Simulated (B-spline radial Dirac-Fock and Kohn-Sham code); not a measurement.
## How core holes in Ga⁺ decay

System: Ga⁺, configuration [Ar] 3d10 4s2, inside a Watson sphere of charge -1 and radius 2.7 Å (a model of the Madelung potential; inside it an electron's potential energy is raised by 5.3 eV).

Input file task.json (cfg lists n, l and occupation; rrms is the nuclear radius in fm):

```json
{"items": [{
  "Z": 31,
  "q": 1,
  "cfg": [[1, 0, 2], [2, 0, 2], [2, 1, 6], [3, 0, 2], [3, 1, 6], [3, 2, 10], [4, 0, 2]],
  "A": 69,
  "rrms": 3.9973,
  "watson": [-1, 2.7],
  "do": ["binding", "quiet", "decay"],
  "holes": ["K", "L1", "L2", "L3", "M1", "M2", "M3", "M4", "M5", "N1"]
}]}
```

Launch: `python xray_run.py task.json out`

Level of theory: independent-particle radiative and Coulomb Auger rates from relativistic LDA hole-state orbitals, with Dirac-Fock energies; an atomic code on a B-spline grid.

Partial widths are in eV. Coster-Kronig decay leaves a hole in the same principal shell; its rates are the weakest part of the model, often 1.5 to 2.5 times too large and more for N holes. Holes without an open Auger channel, or with an unreliable SCF state, are not listed.

```tsv
hole	radiative	Auger	Coster-Kronig	total	fluorescence yield	lifetime (fs)
K (1s)	0.887	0.842	0	1.73	0.513	0.381
L1 (2s)	0.00709	0.533	8.26	8.80	0.000806	0.0748
L2 (2p1/2)	0.00980	0.743	0.0192	0.772	0.0127	0.853
L3 (2p3/2)	0.00963	0.772	0	0.782	0.0123	0.842
M1 (3s)	5.19e-05	0.00968	3.24	3.25	1.60e-05	0.202
M2 (3p1/2)	0.000178	0.000408	3.88	3.88	4.60e-05	0.170
M3 (3p3/2)	0.000166	0.000246	3.66	3.66	4.54e-05	0.180
```

Values without a named source are computed, but for edge energies of neutral atoms, which are taken from tables.
